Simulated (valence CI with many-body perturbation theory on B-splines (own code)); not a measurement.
## Energy levels of Es¹⁸⁺

Calculated by relativistic CI+MBPT: three valence electrons over a frozen Dirac-Fock core [Xe] 4f14 5d10, radial functions for each j: 7 s, 7 p, 7 d, 7 f, 4 g, 2 h, with the one-electron correlation potential Σ1, the two-electron term Σ2, the three-electron term Σ3, Breit, model QED; selected CI, second order for the rest, scaled by the run's own slope (own B-spline code, finite nucleus).

No measured levels were compared; by estimate terms of the open shell hold to a few per cent of their energy, and close levels can change places; configurations with another count of f electrons can be misplaced by thousands of cm⁻¹.

Levels 91 to 135 of 194, with energies above the lowest level, (5f5/2 6s^2) J=5/2. "Leading %" is the weight of the configuration and term that name the level; weights of strongly mixed levels are sums over their largest components and can fall short. In the jj column 3d3/2^4 stands for four electrons in 3d with j = 3/2. Lifetimes count E1, E2, E3, M1 and M2 decay at the calculated energies, and are blank where another channel may lead or the interval is too uncertain; long ones can be off by a factor of two.

| No. | Configuration | Term | J | E (cm⁻¹) | Leading % | Second component | Lifetime | Leading jj |
| --- | --- | --- | --- | --- | --- | --- | --- | --- |
| 91 | 5f3 | 2D° | 5/2 | 476530 | 47 | 21 % 5f3 2F° | 708 ps | 5f7/2^3 (62 %) |
| 92 | 5f3 | 2F° | 7/2 | 478080 | 27 | 23 % 5f3 2G° | 218 ps | 5f5/2 5f7/2 6p1/2 (44 %) |
| 93 | 5f 6s 6p | 4D | 1/2 | 478880 | 100 |  | 140 ns | 5f5/2 6s 6p3/2 (100 %) |
| 94 | 5f2 6p | 2D° | 3/2 | 479050 | 29 | 27 % 5f2 6p 4D° | 125 ps | 5f5/2 5f7/2 6p1/2 (84 %) |
| 95 | 5f2 6p | 4G° | 11/2 | 479690 | 47 | 21 % 5f2 6p 2H° | 129 ps | 5f7/2^2 6p1/2 (53 %) |
| 96 | 5f2 6p | 4P° | 1/2 | 483250 | 41 | 35 % 5f2 6p 4D° | 126 ps | 5f5/2 5f7/2 6p1/2 (98 %) |
| 97 | 5f2 6p | 2F° | 5/2 | 487220 | 34 | 12 % 5f2 6p 4D° | 130 ps | 5f5/2 5f7/2 6p1/2 (76 %) |
| 98 | 5f2 6p | 2F° | 7/2 | 491110 | 31 | 29 % 5f2 6p 4D° | 122 ps | 5f7/2^2 6p1/2 (93 %) |
| 99 | 5f 6s 6p | 4G | 11/2 | 493390 | 100 |  | 4.35 μs | 5f7/2 6s 6p3/2 (100 %) |
| 100 | 5f 6s 6p | 2F | 7/2 | 495590 | 42 | 30 % 5f 6s 6p 4D | 423 ps | 5f7/2 6s 6p3/2 (98 %) |
| 101 | 5f 6s 6p | 2F | 5/2 | 495780 | 55 | 33 % 5f 6s 6p 4D | 20.2 ps | 5f5/2 6s 6p3/2 (51 %) |
| 102 | 5f2 6p | 2H° | 11/2 | 497870 | 48 | 39 % 5f2 6p 2I° | 120 ps | 5f5/2 5f7/2 6p1/2 (55 %) |
| 103 | 5f2 6p | 2G° | 9/2 | 497930 | 34 | 27 % 5f2 6p 2H° | 126 ps | 5f7/2^2 6p1/2 (91 %) |
| 104 | 5f2 6p | 4D° | 3/2 | 498320 | 37 | 22 % 5f2 6p 2P° | 117 ps | 5f5/2 5f7/2 6p1/2 (89 %) |
| 105 | 5f 6s 6p | 2G | 9/2 | 499560 | 66 | 34 % 5f 6s 6p 4F | 690 ps | 5f7/2 6s 6p3/2 (76 %) |
| 106 | 5f2 6p | 2K° | 13/2 | 500860 | 41 | 32 % 5f2 6p 2I° | 122 ps | 5f7/2^2 6p1/2 (71 %) |
| 107 | 5f3 | 2F° | 5/2 | 505590 | 53 | 10 % 5f 6p2 2F° | 151 ps | 5f5/2 5f7/2^2 (37 %) |
| 108 | 5f3 | 2F° | 7/2 | 507270 | 66 | 18 % 5f3 2G° | 844 ps | 5f7/2^3 (59 %) |
| 109 | 5f 6s 6p | 2D | 3/2 | 507660 | 55 | 25 % 5f 6s 6p 4D | 24.4 ps | 5f7/2 6s 6p3/2 (54 %) |
| 110 | 5f 6s 6p | 2F | 5/2 | 508960 | 50 | 40 % 5f 6s 6p 2D | 22.6 ps | 5f7/2 6s 6p3/2 (50 %) |
| 111 | 5f 6s 6p | 2G | 7/2 | 510310 | 70 | 13 % 5f 6s 6p 4G | 10.6 ps | 5f5/2 6s 6p3/2 (96 %) |
| 112 | 5f2 6p | 2P° | 3/2 | 510410 | 28 | 24 % 5f2 6p 4P° | 118 ps | 5f7/2^2 6p1/2 (91 %) |
| 113 | 5f2 6p | 2F° | 5/2 | 514970 | 30 | 18 % 5f2 6p 4D° | 131 ps | 5f7/2^2 6p1/2 (81 %) |
| 114 | 5f 6s 6p | 2D | 3/2 | 520470 | 79 | 16 % 6s 6p2 4P | 18.6 ps | 5f5/2 6s 6p3/2 (53 %) |
| 115 | 5f3 | 2F° | 5/2 | 524080 | 36 | 20 % 5f 6p2 4G° | 69.1 ps | 5f5/2 6p1/2^2 (61 %) |
| 116 | 6s 6p2 | 4P | 3/2 | 524920 | 73 | 20 % 5f 6s 6p 2D | 150 ps | 6s 6p1/2 6p3/2 (78 %) |
| 117 | 5f 6s 6p | 2F | 7/2 | 527670 | 64 | 20 % 5f 6s 6p 2G | 10.8 ps | 5f7/2 6s 6p3/2 (96 %) |
| 118 | 5f 6s 6p | 2G | 9/2 | 533120 | 83 | 11 % 5f 6s 6p 4G | 10.7 ps | 5f7/2 6s 6p3/2 (98 %) |
| 119 | 5f 6s 6p | 2D | 5/2 | 534380 | 60 | 14 % 6s 6p2 2D | 12.4 ps | 5f7/2 6s 6p3/2 (73 %) |
| 120 | 5f2 6p | 2P° | 1/2 | 548030 | 85 | 9 % 5f2 6p 4D° | 116 ps | 5f7/2^2 6p1/2 (88 %) |
| 121 | 5f 6p2 | 2F° | 7/2 | 550290 | 35 | 16 % 5f 6p2 4D° | 49.8 ps | 5f7/2 6p1/2^2 (85 %) |
| 122 | 6s 6p2 | 2D | 5/2 | 550390 | 41 | 31 % 6s 6p2 4P | 53.3 ps | 6s 6p1/2 6p3/2 (71 %) |
| 123 | 6s 6p2 | 2D | 3/2 | 571410 | 61 | 31 % 6s 6p2 2P | 15.7 ps | 6s 6p1/2 6p3/2 (93 %) |
| 124 | 6s 6p2 | 2P | 1/2 | 571490 | 70 | 27 % 6s 6p2 4P | 8.48 ps | 6s 6p1/2 6p3/2 (97 %) |
| 125 | 5f2 6p | 4H° | 7/2 | 669290 | 35 | 24 % 5f2 6p 2G° | 16.8 ps | 5f5/2^2 6p3/2 (98 %) |
| 126 | 5f2 6p | 4H° | 9/2 | 670950 | 34 | 29 % 5f2 6p 2H° | 17.0 ps | 5f5/2^2 6p3/2 (93 %) |
| 127 | 5f2 6p | 4I° | 11/2 | 679620 | 34 | 22 % 5f2 6p 2I° | 17.1 ps | 5f5/2^2 6p3/2 (83 %) |
| 128 | 5f2 6p | 4G° | 5/2 | 680210 | 72 | 18 % 5f2 6p 2F° | 16.1 ps | 5f5/2^2 6p3/2 (97 %) |
| 129 | 5f2 6p | 4D° | 1/2 | 680590 | 70 | 23 % 5f2 6p 2P° | 16.1 ps | 5f5/2^2 6p3/2 (93 %) |
| 130 | 5f2 6p | 4F° | 3/2 | 680980 | 36 | 24 % 5f2 6p 4D° | 16.6 ps | 5f5/2^2 6p3/2 (90 %) |
| 131 | 5f2 6p | 4G° | 7/2 | 688340 | 24 | 20 % 5f2 6p 2F° | 16.8 ps | 5f5/2^2 6p3/2 (79 %) |
| 132 | 5f2 6p | 4F° | 5/2 | 689350 | 45 | 13 % 5f2 6p 4D° | 16.5 ps | 5f5/2^2 6p3/2 (73 %) |
| 133 | 5f2 6p | 4G° | 9/2 | 691530 | 38 | 30 % 5f2 6p 2H° | 17.0 ps | 5f5/2 5f7/2 6p3/2 (98 %) |
| 134 | 5f2 6p | 2H° | 11/2 | 692230 | 44 | 21 % 5f2 6p 4H° | 17.3 ps | 5f5/2 5f7/2 6p3/2 (89 %) |
| 135 | 5f2 6p | 4I° | 13/2 | 695970 | 66 | 22 % 5f2 6p 4H° | 16.9 ps | 5f5/2 5f7/2 6p3/2 (92 %) |

Where two levels of one J and parity lie close, their mixing, g and order are uncertain.

Timing: the calculation behind this needed 2.2 min of wall time on one thread of Intel Xeon at 2.3 GHz. The host was shared with other jobs.
